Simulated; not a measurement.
Values are calculated unless marked as measured or tabulated.
Mean orbital radii <r> (bohr) of neutral neptunium, [Rn] 5f4 6d1 7s2, at several levels of relativity; Dirac values are averaged over j with weights 2j + 1. Spin-unpolarised spherical Kohn-Sham, PBE, point nucleus unless stated (finite: rms radius 5.7436 fm), a radial shooting solver on a logarithmic mesh with Libxc functionals. A level marked "c x" has the speed of light scaled by that factor and shares open shells by 2j + 1; other Dirac levels either fill j = l - 1/2 first or share by 2j + 1.

shell  non-rel.  scalar-rel.  Dirac, low j first  Dirac, c x 1.25  change of magnitude, last against first (%)
4s       0.3605       0.3145              0.3143           0.3324                                        -7.80
4p       0.3597       0.3394              0.3371           0.3456                                        -3.92
4d       0.3556       0.3520              0.3522           0.3532                                        -0.66
4f       0.3417       0.3473              0.3479           0.3453                                        +1.07
5s       0.7427       0.6526              0.6534           0.6883                                        -7.31
5p       0.7738       0.7355              0.7319           0.7476                                        -3.38
5d       0.8589       0.8615              0.8637           0.8608                                        +0.22
6s        1.659        1.436               1.441            1.526                                        -8.00
6p        1.866        1.781               1.777            1.809                                        -3.09
5f        1.250        1.411               1.434            1.342                                        +7.38
6d        2.928        3.251               3.304            3.125                                        +6.72
7s        4.644        3.999               4.023            4.269                                        -8.07

Time and hardware: 4 timed runs behind this took 0.2 to 0.34 s of wall time each, on one thread (processor not recorded).
